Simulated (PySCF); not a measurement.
Intended: CHOS (SMILES [OH+]=C=S), charge +1, singlet, at a GFN2-xTB geometry, PySCF with CCSD/6-31G.

The PySCF input:
```python
from pyscf import gto, scf, cc

mol = gto.M(
    atom='''
O    -1.55944818   -0.23917576    0.38088567
C    -0.38452733   -0.02032705
S     1.05737168    0.10896489   -0.29674929
H    -2.13519739    0.29193014    0.96962766
''',
    basis='6-31g',
    charge=1,
    spin=0,
    verbose=5,
)

mf = scf.RHF(mol)
mf.kernel()

mycc = cc.CCSD(mf)
mycc.kernel()
print('E(CCSD) = %.10f' % mycc.e_tot)
mf.analyze()
```

Output, abridged:

```
Traceback (most recent call last):
  File "input.py", line 3, in <module>
  File "site-packages/pyscf/gto/mole.py", line 119, in M
  File "site-packages/pyscf/gto/mole.py", line 2558, in build
  File "site-packages/pyscf/gto/mole.py", line 394, in format_atom
  File "site-packages/pyscf/gto/mole.py", line 394, in <listcomp>
  File "site-packages/pyscf/gto/mole.py", line 372, in str2atm
ValueError: Coordinates error in C    -0.38452733   -0.02032705
```

Problem. Find the mistake and give the fix.

Solution. The z coordinate of atom 2 was lost. The program stops before any SCF cycle: `ValueError: Coordinates error in C    -0.38452733   -0.02032705`. Mend: give three coordinates.
```diff
     atom='''
-O    -1.55944818   -0.23917576    0.38088567
-C    -0.38452733   -0.02032705
-S     1.05737168    0.10896489   -0.29674929
-H    -2.13519739    0.29193014    0.96962766
+O    -1.559448   -0.239176    0.380886
+C    -0.384527   -0.020327    0.121879
+S     1.057372    0.108965   -0.296749
+H    -2.135197    0.291930    0.969628
 ''',
```
The mended run converges to -510.67000 Eh.
